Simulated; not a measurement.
Consider the formal exchange of groups at a C–Al bond: `[CH3][Al]([CH3])[OH]` + `CCC(C)Cl` → `CC(C)C(C)Cl` + `[CH3][AlH][OH]`.

Program: an electronic-structure code. Geometries: PBE0-D4/def2-TZVP. ΔE: electronic, gas phase. CBS: MP2 limit from def2 TZ/QZ plus the TZ coupled-cluster correction, frozen cores. Functionals use def2-TZVPP. HSE06 is defined as in plane-wave codes. One conformer a species, not always the lowest.

| level | ΔE (kcal/mol) | difference from CCSD(T)/CBS |
| --- | --- | --- |
| LDA (SPW92) | 9.2 | -0.8 |
| B97M-V | 8.7 | -1.3 |
| PBE0-D4 | 10.8 | 0.8 |
| r2SCANh-D4 | 11.3 | 1.3 |
| HSE06-D4 | 10.9 | 0.9 |
| CAM-B3LYP-D4 | 10.5 | 0.5 |
| PBE-QIDH | 10.3 | 0.3 |
| r2SCAN | 11.7 | 1.7 |
| HSE06 | 11.7 | 1.7 |
| LC-ωPBE | 11.3 | 1.3 |
| RPA@PBE/def2-TZVPP | 8.4 | -1.6 |
| CCSD(T)/def2-SVP | 6.9 | -3.1 |
| HF/def2-TZVPP | 10.8 | 0.8 |
| CCSD/def2-TZVPP | 9.8 | -0.2 |
| CCSD(T)/def2-TZVPP | 9.6 | -0.4 |
| HF/def2-QZVPP | 10.9 | 0.9 |
| CCSD(T)/CBS | 10.0 | 0 |

Largest T1 diagnostic among the species: 0.011.

The D4 term adds −1.6 kcal/mol with B3LYP and −0.9 kcal/mol with PBE0; it sums over pairs of atoms, weighted by their polarisabilities, and B3LYP, whose exchange is more repulsive, gets the larger term. From BLYP to BHLYP (50 % exact exchange), in def2-TZVPP and without D4, ΔE moves by −1.7 kcal/mol. In def2-TZVPP, CCSD(T) changes the Hartree–Fock value by −1.3 kcal/mol (the triples alone add −0.3 kcal/mol) and MP2 changes it by −1.4 kcal/mol.

B3LYP here is the variant with VWN-RPA as its local correlation; programs differ in this.

CCSD(T)/CBS has its own doubt, a few kJ/mol and more with outer-core shells, so smaller differences from it don't rank the levels.

Wall-clock times of runs on species here (8 to 17 atoms): LC-wPBE/def2-TZVPP single point (3 runs), 2.7 to 3.2 s each on 2 to 4 threads, plus one NVIDIA H100 GPU for one of the runs; PBE0-D4/def2-TZVP vibrational analysis (3 runs), 98 s to 4.7 min each on 2 to 4 threads. They ran on AMD EPYC 7R13 or Arm Neoverse V2 (where recorded). Some hosts and some GPUs were shared with other jobs. The program was a development build.
